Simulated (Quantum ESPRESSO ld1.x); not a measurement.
Results of a calculation; reference values are marked as such.
Species: the thorium ion Th3+. Configuration: [Rn] 5f1. Level of theory: scalar-relativistic Kohn-Sham, LDA (Slater exchange, Perdew-Wang correlation), spin-polarised, spherical densities, point nucleus; open shells are filled with parallel spins first (ld1.x of Quantum ESPRESSO 7.5).

Normalised radial functions P(r) = r R(r), r in bohr:

r           6p up  5f down
0.001808   0.0050   0.0000
0.00243    0.0081   0.0000
0.003267   0.0129   0.0000
0.004393   0.0203   0.0000
0.005859   0.0312   0.0000
0.007877   0.0476   0.0000
0.01059    0.0705   0.0001
0.01424    0.0996   0.0003
0.01914    0.1315   0.0009
0.02553    0.1555   0.0025
0.03433    0.1549   0.0067
0.04615    0.1051   0.0168
0.06205   -0.0058   0.0395
0.08276   -0.1429   0.0833
0.1113    -0.2207   0.1602
0.1496    -0.1237   0.2661
0.2011     0.1333   0.3650
0.2704     0.3105   0.3811
0.3607     0.1503   0.2441
0.4849    -0.2665  -0.0623
0.6519    -0.4632  -0.4414
0.8765    -0.1138  -0.7346
1.178      0.5098  -0.8321
1.572      0.8598  -0.7450
2.113      0.7495  -0.5461
2.841      0.3973  -0.3222
3.82       0.1237  -0.1423
5.136      0.0201  -0.0419

6p up: eigenvalue -43.282 eV, 4 radial nodes at r = 0.0613, 0.174, 0.404, 0.927 bohr, <r> = 1.87 bohr, 90 % of the charge inside 2.67 bohr. 5f down (empty): eigenvalue -22.679 eV, 1 radial node at r = 0.461 bohr, <r> = 1.58 bohr, 90 % of the charge inside 2.55 bohr.

The calculation behind this took 1 s of wall time on one thread of Intel Xeon at 2.6 GHz. The host was shared with other jobs.
